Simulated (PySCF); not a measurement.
PySCF input for germylsilane cation (GeH6Si), SMILES [SiH3][GeH3] (connectivity only; charge and spin as stated), charge +1, multiplicity 2, B3LYP/def2-TZVPD. The structure is a stationary point at B3LYP-D3(BJ)/def2-TZVP. The multiplicity is an assumed one; other spin states were not compared.

```python
import numpy as np
from pyscf import gto, scf, dft, lo
from pyscf.data import radii
from pyscf.prop.polarizability import uks as pol

mol = gto.M(
    atom='''
    Si    0.00000000   -0.00000000    1.89678640
    Ge    0.00000000   -0.00000000   -0.92239939
    H     0.00000000   -1.45635552    2.10150667
    H     1.26124087    0.72817777    2.10150666
    H    -1.26124088    0.72817776    2.10150667
    H    -1.31076789   -0.75677219   -1.11424968
    H    -0.00000001    1.51354439   -1.11424968
    H     1.31076789   -0.75677218   -1.11424968
    ''',
    basis='def2-TZVPD',
    charge=1,
    spin=1,
    max_memory=1600,
    verbose=4,
)
mf = dft.UKS(mol, xc='b3lyp').density_fit(auxbasis='def2-universal-jkfit')
mf.grids.level = 3
mf.conv_tol = 1e-10
mf.max_cycle = 100
mf.kernel()
fine, coarse = mf.grids, dft.Grids(mol).set(level=1).build(with_non0tab=True)
for _ in range(3):  # follow internal instabilities
    mf.grids = coarse
    mo, _, stable, _ = mf.stability(return_status=True, nroots=4)
    mf.grids = fine
    if stable:
        break
    mf.kernel(mf.make_rdm1(mo, mf.mo_occ))
mf.analyze()

dm = mf.make_rdm1()
dma, dmb = (dm[0], dm[1]) if dm.ndim == 3 else (dm / 2, dm / 2)
S, Zs, sl = mol.intor('int1e_ovlp'), mol.atom_charges(), mol.aoslice_by_atom()[:, 2:]
def atom_sum(d, blocks=sl):
    return np.array([d[p0:p1].sum() for p0, p1 in blocks])
pop = {'Mulliken': (atom_sum(np.diag(dma @ S)), atom_sum(np.diag(dmb @ S)))}
for name, c in (('lowdin', lo.orth_ao(mol, 'lowdin', pre_orth_ao=None)), ('meta_lowdin', lo.orth_ao(mol, 'meta_lowdin'))):
    c = S @ c
    pop[name] = (atom_sum(np.diag(c.T @ dma @ c)), atom_sum(np.diag(c.T @ dmb @ c)))

for name, (a, b) in pop.items():
    print(name, 'charges', (Zs - a - b).round(4), 'spin', (a - b).round(4))
PS, RS = (dma + dmb) @ S, (dma - dmb) @ S
mayer = np.array([[(PS[a:b, c:d] * PS[c:d, a:b].T + RS[a:b, c:d] * RS[c:d, a:b].T).sum() for c, d in sl] for a, b in sl])
c = S @ lo.orth_ao(mol, 'lowdin', pre_orth_ao=None)
wa, wb = c.T @ dma @ c, c.T @ dmb @ c
wiberg = np.array([[2 * (wa[a:b, e:f]**2 + wb[a:b, e:f]**2).sum() for e, f in sl] for a, b in sl])
for i in range(mol.natm):
    for j in range(i):
        if max(mayer[i, j], wiberg[i, j]) > 0.1:
            print(f'bond order {mol.atom_symbol(j)}{j + 1}-{mol.atom_symbol(i)}{i + 1}: Mayer {mayer[i, j]:.3f}, Wiberg (Lowdin) {wiberg[i, j]:.3f}')
# multipoles about the centre of nuclear charge
Zn = np.array([gto.charge(mol.atom_pure_symbol(i)) for i in range(mol.natm)])
O = Zn @ mol.atom_coords() / Zn.sum()
R = mol.atom_coords() - O
with mol.with_common_orig(O):
    r, rr = mol.intor('int1e_r'), mol.intor('int1e_rr').reshape(3, 3, mol.nao, mol.nao)
dip = (Zs @ R - np.einsum('xij,ij->x', r, dma + dmb)) * 2.541746473
q2 = np.einsum('a,ax,ay->xy', Zs, R, R) - np.einsum('xyij,ij->xy', rr, dma + dmb)
quad = (1.5 * q2 - 0.5 * np.trace(q2) * np.eye(3)) * 1.3450342
print('dipole / D', dip.round(4), 'traceless quadrupole (Buckingham) / D A', quad.round(4))
# charges fitted to the electrostatic potential on shells of 1.4 to 2.0 van der Waals radii
rv = radii.VDW[Zn]
leb = dft.LebedevGrid.MakeAngularGrid(50)[:, :3]
pts = np.vstack([p for s in (1.4, 1.6, 1.8, 2.0) for i in range(mol.natm) for p in [mol.atom_coord(i) + s * rv[i] * leb]
                 for p in [p[(np.linalg.norm(p[:, None] - mol.atom_coords(), axis=2) >= s * rv - 1e-6).all(1)]]])
A = 1 / np.linalg.norm(pts[:, None] - mol.atom_coords(), axis=2)
V = A @ Zs - np.hstack([np.einsum('gij,ij->g', mol.intor('int1e_grids', grids=p), dma + dmb) for p in np.array_split(pts, 40)])
n = mol.natm
esp = np.linalg.solve(np.block([[A.T @ A, np.ones((n, 1))], [np.ones((1, n)), np.zeros((1, 1))]]), np.r_[A.T @ V, mol.charge])[:n]
print('ESP charges', esp.round(4))
p = pol.Polarizability(mf)
p.max_cycle_cphf = 60
try:
    alpha = p.polarizability()
except RuntimeError as err:
    print('polarisability failed:', err)
```

It prints:

```
[...]
spin_pop of  1 Ge 6py       0.00002
spin_pop of  1 Ge 6pz       0.00012
spin_pop of  1 Ge 3dxy     -0.00001
spin_pop of  1 Ge 3dyz     -0.00007
spin_pop of  1 Ge 3dz^2    -0.00006
spin_pop of  1 Ge 3dxz     -0.00007
spin_pop of  1 Ge 3dx2-y2   -0.00001
spin_pop of  1 Ge 4dxy      0.00000
spin_pop of  1 Ge 4dyz      0.00007
spin_pop of  1 Ge 4dz^2     0.00285
spin_pop of  1 Ge 4dxz      0.00007
spin_pop of  1 Ge 4dx2-y2    0.00000
spin_pop of  1 Ge 5dxy      0.00001
spin_pop of  1 Ge 5dyz     -0.00001
spin_pop of  1 Ge 5dz^2     0.00278
spin_pop of  1 Ge 5dxz     -0.00001
spin_pop of  1 Ge 5dx2-y2    0.00001
spin_pop of  1 Ge 6dxy      0.00001
spin_pop of  1 Ge 6dyz     -0.00000
spin_pop of  1 Ge 6dz^2    -0.00008
spin_pop of  1 Ge 6dxz     -0.00000
spin_pop of  1 Ge 6dx2-y2    0.00001
spin_pop of  1 Ge 7dxy      0.00000
spin_pop of  1 Ge 7dyz      0.00004
spin_pop of  1 Ge 7dz^2    -0.00005
spin_pop of  1 Ge 7dxz      0.00004
spin_pop of  1 Ge 7dx2-y2    0.00000
spin_pop of  1 Ge 4f-3      0.00013
spin_pop of  1 Ge 4f-2      0.00001
spin_pop of  1 Ge 4f-1     -0.00006
spin_pop of  1 Ge 4f+0      0.00059
spin_pop of  1 Ge 4f+1     -0.00006
spin_pop of  1 Ge 4f+2      0.00001
spin_pop of  1 Ge 4f+3      0.00000
spin_pop of  2 H 1s        0.00863
spin_pop of  2 H 2s        0.00009
spin_pop of  2 H 3s        0.00013
spin_pop of  2 H 2px       0.00001
spin_pop of  2 H 2py       0.00009
spin_pop of  2 H 2pz       0.00006
spin_pop of  2 H 3px       0.00002
spin_pop of  2 H 3py       0.00019
spin_pop of  2 H 3pz       0.00038
spin_pop of  3 H 1s        0.00862
spin_pop of  3 H 2s        0.00009
spin_pop of  3 H 3s        0.00013
spin_pop of  3 H 2px       0.00007
spin_pop of  3 H 2py       0.00003
spin_pop of  3 H 2pz       0.00006
spin_pop of  3 H 3px       0.00015
spin_pop of  3 H 3py       0.00006
spin_pop of  3 H 3pz       0.00038
spin_pop of  4 H 1s        0.00862
spin_pop of  4 H 2s        0.00009
spin_pop of  4 H 3s        0.00013
spin_pop of  4 H 2px       0.00007
spin_pop of  4 H 2py       0.00003
spin_pop of  4 H 2pz       0.00006
spin_pop of  4 H 3px       0.00015
spin_pop of  4 H 3py       0.00006
spin_pop of  4 H 3pz       0.00038
spin_pop of  5 H 1s        0.01006
spin_pop of  5 H 2s        0.00013
spin_pop of  5 H 3s        0.00009
spin_pop of  5 H 2px       0.00005
spin_pop of  5 H 2py       0.00003
spin_pop of  5 H 2pz       0.00003
spin_pop of  5 H 3px       0.00009
spin_pop of  5 H 3py       0.00005
spin_pop of  5 H 3pz       0.00042
spin_pop of  6 H 1s        0.01006
spin_pop of  6 H 2s        0.00013
spin_pop of  6 H 3s        0.00009
spin_pop of  6 H 2px       0.00002
spin_pop of  6 H 2py       0.00006
spin_pop of  6 H 2pz       0.00003
spin_pop of  6 H 3px       0.00003
spin_pop of  6 H 3py       0.00012
spin_pop of  6 H 3pz       0.00042
spin_pop of  7 H 1s        0.01006
spin_pop of  7 H 2s        0.00013
spin_pop of  7 H 3s        0.00009
spin_pop of  7 H 2px       0.00005
spin_pop of  7 H 2py       0.00003
spin_pop of  7 H 2pz       0.00003
spin_pop of  7 H 3px       0.00009
spin_pop of  7 H 3py       0.00005
spin_pop of  7 H 3pz       0.00042
 ** Mulliken Spin Density (per atom)  **
spin density of  0 Si =      0.47349
spin density of  1 Ge =      0.46482
spin density of  2 H =      0.00960
spin density of  3 H =      0.00960
spin density of  4 H =      0.00960
spin density of  5 H =      0.01097
spin density of  6 H =      0.01097
spin density of  7 H =      0.01097
 ** Mulliken pop alpha/beta on meta-lowdin orthogonal AOs **
 ** Mulliken pop       alpha | beta **
pop of  0 Si 1s        0.99999 | 0.99999
pop of  0 Si 2s        0.99982 | 0.99981
pop of  0 Si 3s        0.59572 | 0.57484
pop of  0 Si 4s        0.00319 | 0.00298
pop of  0 Si 5s        0.00022 | 0.00010
pop of  0 Si 6s        0.00006 | 0.00004
pop of  0 Si 2px       0.99993 | 0.99993
pop of  0 Si 2py       0.99993 | 0.99993
pop of  0 Si 2pz       0.99991 | 0.99989
pop of  0 Si 3px       0.43637 | 0.43275
pop of  0 Si 3py       0.43637 | 0.43275
pop of  0 Si 3pz       0.45058 | 0.01850
pop of  0 Si 4px       0.00718 | 0.00699
pop of  0 Si 4py       0.00718 | 0.00699
pop of  0 Si 4pz       0.00308 | 0.00094
pop of  0 Si 5px       0.00019 | 0.00020
pop of  0 Si 5py       0.00019 | 0.00020
pop of  0 Si 5pz       0.00016 | 0.00004
pop of  0 Si 6px       0.00003 | 0.00003
pop of  0 Si 6py       0.00003 | 0.00003
pop of  0 Si 6pz       0.00001 | 0.00000
pop of  0 Si 3dxy      0.00410 | 0.00414
pop of  0 Si 3dyz      0.00008 | 0.00003
pop of  0 Si 3dz^2     0.00997 | 0.00090
pop of  0 Si 3dxz      0.00008 | 0.00003
pop of  0 Si 3dx2-y2    0.00410 | 0.00414
pop of  0 Si 4dxy      0.00116 | 0.00116
pop of  0 Si 4dyz      0.00064 | 0.00062
pop of  0 Si 4dz^2     0.00058 | 0.00075
pop of  0 Si 4dxz      0.00064 | 0.00062
pop of  0 Si 4dx2-y2    0.00116 | 0.00116
pop of  0 Si 5dxy      0.00007 | 0.00008
pop of  0 Si 5dyz      0.00025 | 0.00020
pop of  0 Si 5dz^2     0.00002 | 0.00001
pop of  0 Si 5dxz      0.00025 | 0.00020
pop of  0 Si 5dx2-y2    0.00007 | 0.00008
pop of  0 Si 4f-3      0.00107 | 0.00068
pop of  0 Si 4f-2      0.00000 | 0.00001
pop of  0 Si 4f-1      0.00002 | 0.00001
pop of  0 Si 4f+0      0.00090 | 0.00012
pop of  0 Si 4f+1      0.00002 | 0.00001
pop of  0 Si 4f+2      0.00000 | 0.00001
pop of  0 Si 4f+3      0.00000 | 0.00000
pop of  1 Ge 1s        0.99999 | 0.99999
pop of  1 Ge 2s        0.99984 | 0.99984
pop of  1 Ge 3s        0.99947 | 0.99947
pop of  1 Ge 4s        0.63151 | 0.61953
pop of  1 Ge 5s        0.00277 | 0.00249
pop of  1 Ge 6s        0.00062 | 0.00052
pop of  1 Ge 7s        0.00015 | 0.00012
pop of  1 Ge 2px       0.99998 | 0.99998
pop of  1 Ge 2py       0.99998 | 0.99998
pop of  1 Ge 2pz       0.99998 | 0.99998
pop of  1 Ge 3px       0.99992 | 0.99992
pop of  1 Ge 3py       0.99992 | 0.99992
pop of  1 Ge 3pz       0.99990 | 0.99987
pop of  1 Ge 4px       0.44872 | 0.44553
pop of  1 Ge 4py       0.44872 | 0.44553
pop of  1 Ge 4pz       0.45591 | 0.01793
pop of  1 Ge 5px       0.00607 | 0.00597
pop of  1 Ge 5py       0.00607 | 0.00597
pop of  1 Ge 5pz       0.00235 | 0.00077
pop of  1 Ge 6px       0.00016 | 0.00014
pop of  1 Ge 6py       0.00016 | 0.00014
pop of  1 Ge 6pz       0.00018 | 0.00007
pop of  1 Ge 3dxy      0.99955 | 0.99956
pop of  1 Ge 3dyz      0.99974 | 0.99980
pop of  1 Ge 3dz^2     0.99950 | 0.99956
pop of  1 Ge 3dxz      0.99974 | 0.99980
pop of  1 Ge 3dx2-y2    0.99955 | 0.99956
pop of  1 Ge 4dxy      0.00178 | 0.00177
pop of  1 Ge 4dyz      0.00020 | 0.00013
pop of  1 Ge 4dz^2     0.00323 | 0.00038
pop of  1 Ge 4dxz      0.00020 | 0.00013
pop of  1 Ge 4dx2-y2    0.00178 | 0.00177
pop of  1 Ge 5dxy      0.00051 | 0.00050
pop of  1 Ge 5dyz      0.00010 | 0.00011
pop of  1 Ge 5dz^2     0.00285 | 0.00008
pop of  1 Ge 5dxz      0.00010 | 0.00011
pop of  1 Ge 5dx2-y2    0.00051 | 0.00050
pop of  1 Ge 6dxy      0.00025 | 0.00024
pop of  1 Ge 6dyz      0.00015 | 0.00015
pop of  1 Ge 6dz^2     0.00024 | 0.00031
pop of  1 Ge 6dxz      0.00015 | 0.00015
pop of  1 Ge 6dx2-y2    0.00025 | 0.00024
pop of  1 Ge 7dxy      0.00007 | 0.00006
pop of  1 Ge 7dyz      0.00033 | 0.00028
pop of  1 Ge 7dz^2     0.00011 | 0.00017
pop of  1 Ge 7dxz      0.00033 | 0.00028
pop of  1 Ge 7dx2-y2    0.00007 | 0.00006
pop of  1 Ge 4f-3      0.00088 | 0.00075
pop of  1 Ge 4f-2      0.00001 | 0.00001
pop of  1 Ge 4f-1      0.00001 | 0.00008
pop of  1 Ge 4f+0      0.00070 | 0.00011
pop of  1 Ge 4f+1      0.00001 | 0.00008
pop of  1 Ge 4f+2      0.00001 | 0.00001
pop of  1 Ge 4f+3      0.00000 | 0.00000
pop of  2 H 1s        0.50430 | 0.49567
pop of  2 H 2s        0.00318 | 0.00310
pop of  2 H 3s        0.00031 | 0.00018
pop of  2 H 2px       0.00050 | 0.00049
pop of  2 H 2py       0.00271 | 0.00262
pop of  2 H 2pz       0.00021 | 0.00015
pop of  2 H 3px       0.00079 | 0.00077
pop of  2 H 3py       0.00029 | 0.00010
pop of  2 H 3pz       0.00047 | 0.00010
pop of  3 H 1s        0.50430 | 0.49567
pop of  3 H 2s        0.00318 | 0.00310
pop of  3 H 3s        0.00031 | 0.00018
pop of  3 H 2px       0.00216 | 0.00209
pop of  3 H 2py       0.00105 | 0.00102
pop of  3 H 2pz       0.00021 | 0.00015
pop of  3 H 3px       0.00041 | 0.00027
pop of  3 H 3py       0.00067 | 0.00060
pop of  3 H 3pz       0.00047 | 0.00010
pop of  4 H 1s        0.50430 | 0.49567
pop of  4 H 2s        0.00318 | 0.00310
pop of  4 H 3s        0.00031 | 0.00018
pop of  4 H 2px       0.00216 | 0.00209
pop of  4 H 2py       0.00105 | 0.00102
pop of  4 H 2pz       0.00021 | 0.00015
pop of  4 H 3px       0.00041 | 0.00027
pop of  4 H 3py       0.00067 | 0.00060
pop of  4 H 3pz       0.00047 | 0.00010
pop of  5 H 1s        0.48677 | 0.47671
pop of  5 H 2s        0.00295 | 0.00282
pop of  5 H 3s        0.00029 | 0.00020
pop of  5 H 2px       0.00139 | 0.00134
pop of  5 H 2py       0.00067 | 0.00064
pop of  5 H 2pz       0.00016 | 0.00013
pop of  5 H 3px       0.00032 | 0.00023
pop of  5 H 3py       0.00063 | 0.00057
pop of  5 H 3pz       0.00053 | 0.00011
pop of  6 H 1s        0.48677 | 0.47671
pop of  6 H 2s        0.00295 | 0.00282
pop of  6 H 3s        0.00029 | 0.00020
pop of  6 H 2px       0.00030 | 0.00029
pop of  6 H 2py       0.00175 | 0.00169
pop of  6 H 2pz       0.00016 | 0.00013
pop of  6 H 3px       0.00078 | 0.00075
pop of  6 H 3py       0.00017 | 0.00005
pop of  6 H 3pz       0.00053 | 0.00011
pop of  7 H 1s        0.48677 | 0.47671
pop of  7 H 2s        0.00295 | 0.00282
pop of  7 H 3s        0.00029 | 0.00020
pop of  7 H 2px       0.00139 | 0.00134
pop of  7 H 2py       0.00067 | 0.00064
pop of  7 H 2pz       0.00016 | 0.00013
pop of  7 H 3px       0.00032 | 0.00023
pop of  7 H 3py       0.00063 | 0.00057
pop of  7 H 3pz       0.00053 | 0.00011
In total            26.00000 | 25.00000
 [note: PySCF takes these on meta-Lowdin orbitals]
 ** Mulliken atomic charges   ( Nelec_alpha | Nelec_beta ) **
charge of  0Si =      0.54280  (     6.96534      6.49185 )
charge of  1Ge =      0.43436  (    16.01523     15.55041 )
charge of  2H =     -0.01594  (     0.51277      0.50317 )
charge of  3H =     -0.01594  (     0.51277      0.50317 )
charge of  4H =     -0.01594  (     0.51277      0.50317 )
charge of  5H =      0.02355  (     0.49371      0.48274 )
charge of  6H =      0.02355  (     0.49371      0.48274 )
charge of  7H =      0.02355  (     0.49371      0.48274 )

WARN: System has nonzero charge 1; the dipole moment is origin-dependent.
Location of origin: [0. 0. 0.]

Dipole moment(X, Y, Z, Debye):  0.00000, -0.00000,  2.13213
Mulliken charges [0.3435 0.1881 0.0478 0.0478 0.0478 0.1083 0.1083 0.1083] spin [ 0.5024  0.4728  0.0132  0.0132  0.0132 -0.005  -0.005  -0.005 ]
lowdin charges [ 0.7237  0.8625 -0.0902 -0.0902 -0.0902 -0.1052 -0.1052 -0.1052] spin [0.4074 0.3748 0.0357 0.0357 0.0357 0.0368 0.0368 0.0368]
meta_lowdin charges [ 0.5428  0.4344 -0.0159 -0.0159 -0.0159  0.0236  0.0236  0.0236] spin [0.4735 0.4648 0.0096 0.0096 0.0096 0.011  0.011  0.011 ]
bond order Si1-Ge2: Mayer 0.584, Wiberg (Lowdin) 0.629
bond order Si1-H3: Mayer 0.915, Wiberg (Lowdin) 0.981
bond order Si1-H4: Mayer 0.915, Wiberg (Lowdin) 0.981
bond order H3-H4: Mayer 0.020, Wiberg (Lowdin) 0.123
bond order Si1-H5: Mayer 0.915, Wiberg (Lowdin) 0.981
bond order H3-H5: Mayer 0.020, Wiberg (Lowdin) 0.123
bond order H4-H5: Mayer 0.020, Wiberg (Lowdin) 0.123
bond order Ge2-H6: Mayer 0.894, Wiberg (Lowdin) 0.973
bond order Ge2-H7: Mayer 0.894, Wiberg (Lowdin) 0.973
bond order H6-H7: Mayer 0.028, Wiberg (Lowdin) 0.128
bond order Ge2-H8: Mayer 0.894, Wiberg (Lowdin) 0.973
bond order H6-H8: Mayer 0.028, Wiberg (Lowdin) 0.128
bond order H7-H8: Mayer 0.028, Wiberg (Lowdin) 0.128
dipole / D [ 0.     -0.      2.1321] traceless quadrupole (Buckingham) / D A [[-7.5278  0.      0.    ]
 [ 0.     -7.5278  0.    ]
 [ 0.      0.     15.0556]]
ESP charges [ 4.874e-01  4.679e-01 -0.000e+00  1.000e-04  1.000e-04  1.440e-02
  1.560e-02  1.440e-02]
Isotropic polarizability 59.4525402279
Polarizability anisotropy 23.9667715669
```

The calculation finished and met its thresholds.

Cost: about 2.6 core-minutes (a rough figure).
